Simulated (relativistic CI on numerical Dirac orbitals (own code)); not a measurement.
# Energy levels of Rg89+

Calculated at this level of theory: Dirac-Coulomb-Breit CI, KLI orbitals optimised for each configuration, a model potential for QED, unscaled Slater integrals (own radial code, finite nucleus).

Configurations in the expansion (outside the closed core [Ne]): 3s²3p⁶3d⁴, 3s²3p⁵3d⁵, 3s²3p⁴3d⁶, 3s3p⁶3d⁵, 3p⁶3d⁶, 3s3p⁵3d⁶, 3s²3p⁶3d³4s, 3s²3p⁶3d³4p, 3s²3p⁴3d⁵4s, 3s²3p⁶3d³4d, 3s²3p⁵3d⁴4s, 3s²3p⁶3d³4f, 3s²3p⁴3d⁵4p, 3s²3p⁶3d²4s², 3s²3p⁵3d⁴4p, 3s²3p⁶3d²4s4p, 3s²3p⁶3d²4s4d, 3s²3p⁶3d³5s, 3s²3p⁶3d²4p², 3s²3p⁵3d³4s², 3s3p⁶3d⁴4s, 3s²3p⁶3d³5p, 3s²3p⁶3d²4p4d, 3s²3p⁵3d³4s4p, 3s²3p⁶3d³5d, 3s²3p⁶3d³5g, 3p⁶3d⁵4s. Levels of other configurations are missing.

The lowest level is 3s²3p⁶3d⁴ ³P0, with 62 % of that term; Hund's rules for 3s²3p⁶3d⁴ give ⁵D with J = 0, of which the calculation keeps J, while another term leads.

| No. | Configuration | Term | J | E (10³ cm⁻¹) | % | Next component (%) | Landé g | Lifetime (s) |
| --- | --- | --- | --- | --- | --- | --- | --- | --- |
| 1 | 3s²3p⁶3d⁴ | ³P | 0 | 0.0 | 62 | 21 ⁵D |  |  |
| 2 | 3s²3p⁶3d⁴ | ⁵D | 1 | 3782.0 | 50 | 50 ³P | 1.473 | 8.59e-10 |
| 3 | 3s²3p⁶3d⁴ | ¹G | 4 | 3908.5 | 28 | 27 ³F | 1.024 |  |
| 4 | 3s²3p⁶3d⁴ | ¹D | 2 | 3996.7 | 23 | 21 ³D | 1.140 | 8.59e-07 |
| 5 | 3s²3p⁶3d⁴ | ³F | 3 | 4034.1 | 33 | 20 ³G | 1.060 | 8.22e-05 |
| 6 | 3s²3p⁶3d⁴ | ⁵D | 2 | 7663.5 | 63 | 16 ³P | 1.345 | 5.42e-10 |
| 7 | 3s²3p⁶3d⁴ | ⁵D | 0 | 7684.4 | 68 | 26 ¹S |  | 4.34e-10 |
| 8 | 3s²3p⁶3d⁴ | ³H | 4 | 7695.0 | 41 | 29 ⁵D | 1.103 | 8.56e-10 |
| 9 | 3s²3p⁶3d⁴ | ⁵D | 3 | 7739.8 | 46 | 23 ³G | 1.182 | 8.67e-10 |
| 10 | 3s²3p⁶3d⁴ | ³H | 5 | 7746.5 | 65 | 35 ³G | 1.062 | 1.88e-09 |
| 11 | 3s²3p⁶3d⁴ | ¹I | 6 | 7763.6 | 58 | 42 ³H | 1.039 | 3.28e-06 |
| 12 | 3s²3p⁶3d⁴ | ³F | 3 | 7874.0 | 44 | 28 ³G | 1.001 | 1.46e-09 |
| 13 | 3s²3p⁶3d⁴ | ³D | 1 | 7875.0 | 48 | 36 ³P | 0.983 | 1.02e-09 |
| 14 | 3s²3p⁶3d⁴ | ³G | 4 | 7879.2 | 48 | 44 ¹G | 1.009 | 5.27e-09 |
| 15 | 3s²3p⁶3d⁴ | ³F | 2 | 7924.2 | 34 | 29 ³P | 1.039 | 3.09e-09 |
| 16 | 3s²3p⁵3d⁵ | ³F° | 4 | 8079.7 | 32 | 23 ⁵D° | 1.241 | 1.68e-11 |
| 17 | 3s²3p⁶3d⁴ | ³F | 2 | 8108.1 | 58 | 25 ³P | 0.915 | 1.04e-09 |
| 18 | 3s²3p⁵3d⁵ | ³P° | 2 | 8161.7 | 24 | 19 ³D° | 1.199 | 1.58e-11 |
| 19 | 3s²3p⁶3d⁴ | ³F | 4 | 8173.4 | 64 | 31 ¹G | 1.145 | 3.66e-09 |
| 20 | 3s²3p⁵3d⁵ | ³D° | 3 | 8300.5 | 30 | 16 ³F° | 1.227 | 1.52e-11 |
| 21 | 3s²3p⁶3d⁴ | ¹D | 2 | 8387.3 | 58 | 21 ³P | 1.055 | 2.75e-08 |
| 22 | 3s²3p⁶3d⁴ | ¹S | 0 | 8656.1 | 65 | 34 ³P |  | 8.03e-09 |
| 23 | 3s²3p⁵3d⁵ | ³D° | 1 | 8702.0 | 32 | 22 ³P° | 1.032 | 9.89e-14 |
| 24 | 3s²3p⁶3d⁴ | ⁵D | 4 | 11596.8 | 45 | 24 ³H | 1.164 | 4.76e-10 |
| 25 | 3s²3p⁶3d⁴ | ⁵D | 3 | 11620.2 | 42 | 37 ³F | 1.229 | 4.33e-10 |
| 26 | 3s²3p⁶3d⁴ | ³H | 6 | 11668.7 | 58 | 42 ¹I | 1.067 | 1.07e-09 |
| 27 | 3s²3p⁶3d⁴ | ³G | 5 | 11682.8 | 65 | 35 ³H | 1.111 | 8.51e-10 |
| 28 | 3s²3p⁶3d⁴ | ³D | 1 | 11699.3 | 38 | 31 ⁵D | 1.092 | 3.76e-10 |
| 29 | 3s²3p⁵3d⁵ | ⁷P° | 4 | 11782.0 | 28 | 26 ⁵D° | 1.311 | 1.04e-11 |
| 30 | 3s²3p⁶3d⁴ | ³F | 2 | 11817.3 | 45 | 33 ³P | 1.020 | 5.96e-10 |
| 31 | 3s²3p⁶3d⁴ | ³D | 3 | 11833.7 | 36 | 28 ¹F | 1.061 | 7.86e-10 |
| 32 | 3s²3p⁵3d⁵ | ³H° | 6 | 11882.6 | 41 | 26 ⁵G° | 1.141 | 2.00e-11 |
| 33 | 3s²3p⁵3d⁵ | ³F° | 3 | 11884.4 | 22 | 19 ⁵P° | 1.279 | 1.04e-11 |
| 34 | 3s²3p⁵3d⁵ | ⁵F° | 5 | 11890.8 | 29 | 27 ³G° | 1.219 | 1.58e-11 |
| 35 | 3s²3p⁵3d⁵ | ³I° | 7 | 11917.8 | 49 | 27 ⁵H° | 1.118 | 3.65e-11 |
| 36 | 3s²3p⁵3d⁵ | ³F° | 2 | 11929.1 | 23 | 18 ⁵P° | 1.141 | 2.43e-12 |
| 37 | 3s²3p⁶3d⁴ | ¹S | 0 | 11940.7 | 57 | 37 ³P |  | 1.03e-09 |
| 38 | 3s²3p⁵3d⁵ | ³P° | 1 | 11971.1 | 28 | 25 ⁵P° | 1.334 | 1.16e-11 |
| 39 | 3s²3p⁵3d⁵ | ³F° | 4 | 11976.7 | 34 | 19 ¹G° | 1.107 | 1.24e-11 |
| 40 | 3s²3p⁵3d⁵ | ³F° | 3 | 12001.0 | 21 | 19 ⁵D° | 1.198 | 3.45e-12 |
| 41 | 3s²3p⁶3d⁴ | ¹G | 4 | 12039.8 | 57 | 25 ³F | 1.033 | 9.79e-10 |
| 42 | 3s²3p⁶3d⁴ | ³F | 3 | 12060.4 | 62 | 33 ¹F | 1.037 | 8.65e-10 |
| 43 | 3s²3p⁶3d⁴ | ³P | 1 | 12079.4 | 83 | 14 ³D | 1.335 | 6.47e-10 |
| 44 | 3s²3p⁵3d⁵ | ³H° | 6 | 12081.0 | 45 | 22 ¹I° | 1.114 | 3.43e-11 |
| 45 | 3s²3p⁶3d⁴ | ¹D | 2 | 12098.6 | 45 | 26 ³P | 1.095 | 9.68e-10 |
| 46 | 3s²3p⁵3d⁵ | ³F° | 4 | 12106.2 | 43 | 17 ⁵F° | 1.175 | 1.40e-12 |
| 47 | 3s²3p⁵3d⁵ | ³P° | 2 | 12124.3 | 22 | 13 ³D° | 1.310 | 6.20e-13 |
| 48 | 3s²3p⁵3d⁵ | ³G° | 5 | 12129.3 | 35 | 25 ³H° | 1.117 | 1.73e-12 |
| 49 | 3s²3p⁵3d⁵ | ³D° | 3 | 12141.1 | 32 | 25 ³F° | 1.187 | 1.58e-12 |
| 50 | 3s²3p⁵3d⁵ | ³G° | 4 | 12147.4 | 25 | 23 ³F° | 1.137 | 1.34e-11 |
| 51 | 3s²3p⁵3d⁵ | ³G° | 5 | 12170.1 | 41 | 25 ³H° | 1.092 | 6.04e-13 |
| 52 | 3s²3p⁵3d⁵ | ³D° | 2 | 12220.9 | 32 | 23 ³F° | 1.118 | 6.09e-13 |
| 53 | 3s²3p⁵3d⁵ | ³D° | 1 | 12256.2 | 36 | 25 ¹P° | 0.891 | 5.68e-12 |
| 54 | 3s²3p⁵3d⁵ | ³F° | 2 | 12324.6 | 23 | 20 ¹D° | 1.138 | 1.11e-12 |
| 55 | 3s²3p⁵3d⁵ | ¹F° | 3 | 12391.4 | 18 | 18 ³G° | 1.137 | 2.59e-13 |
| 56 | 3s²3p⁵3d⁵ | ³G° | 5 | 12403.9 | 39 | 26 ¹H° | 1.070 | 4.30e-13 |
| 57 | 3s²3p⁵3d⁵ | ³P° | 0 | 12468.0 | 57 | 43 ⁵D° |  | 1.02e-13 |
| 58 | 3s²3p⁵3d⁵ | ³F° | 4 | 12477.6 | 31 | 31 ³G° | 1.090 | 2.50e-13 |
| 59 | 3s²3p⁵3d⁵ | ³D° | 2 | 12482.9 | 37 | 23 ³P° | 1.143 | 1.54e-12 |
| 60 | 3s²3p⁵3d⁵ | ³D° | 1 | 12542.8 | 24 | 22 ⁵P° | 1.197 | 8.74e-14 |
| 61 | 3s²3p⁵3d⁵ | ³P° | 1 | 12627.3 | 40 | 29 ³D° | 1.019 | 2.37e-12 |
| 62 | 3s²3p⁵3d⁵ | ³F° | 3 | 12642.2 | 38 | 28 ¹F° | 1.043 | 1.30e-12 |
| 63 | 3s²3p⁵3d⁵ | ³F° | 3 | 12649.8 | 24 | 22 ³G° | 1.039 | 9.39e-14 |
| 64 | 3s²3p⁵3d⁵ | ¹G° | 4 | 12669.9 | 28 | 25 ³H° | 1.010 | 8.21e-14 |
| 65 | 3s²3p⁵3d⁵ | ³P° | 0 | 12680.5 | 76 | 16 ⁵D° |  | 4.52e-12 |
| 66 | 3s²3p⁵3d⁵ | ³D° | 2 | 12681.5 | 30 | 18 ¹D° | 1.099 | 9.07e-14 |
| 67 | 3s²3p⁵3d⁵ | ³F° | 3 | 12757.0 | 29 | 23 ³G° | 1.023 | 9.52e-14 |
| 68 | 3s²3p⁵3d⁵ | ³D° | 1 | 12784.5 | 27 | 21 ³P° | 1.248 | 8.78e-14 |
| 69 | 3s²3p⁵3d⁵ | ³D° | 2 | 12807.3 | 31 | 26 ³F° | 1.052 | 9.25e-14 |
| 70 | 3s²3p⁵3d⁵ | ⁷P° | 4 | 15605.5 | 39 | 23 ³F° | 1.339 | 7.59e-12 |

Energies count from the lowest computed level; ° marks odd parity; lifetimes are radiative, by E1, M1, E2, M2 decay to levels of this space only; some are left blank where a channel outside the calculation adds to the decay or the decay crosses a small, uncertain gap.

The mean weight of the leading LS term, summed over parents, in these 70 levels is 41 %, and that of the leading jj configuration (from the same eigenvectors) 100 %, so jj coupling describes them better and the LS labels are nominal.

At this charge energies of transitions that change n are usually good to better than 1 %, and those within a shell (Δn = 0) to a few per cent.

LS names give the leading component of a level, which can be under half, so a name can repeat, a term be missing and a line seem to break the LS rules.

Time and hardware: the run behind this took 13 s of wall time on one thread (processor not recorded).
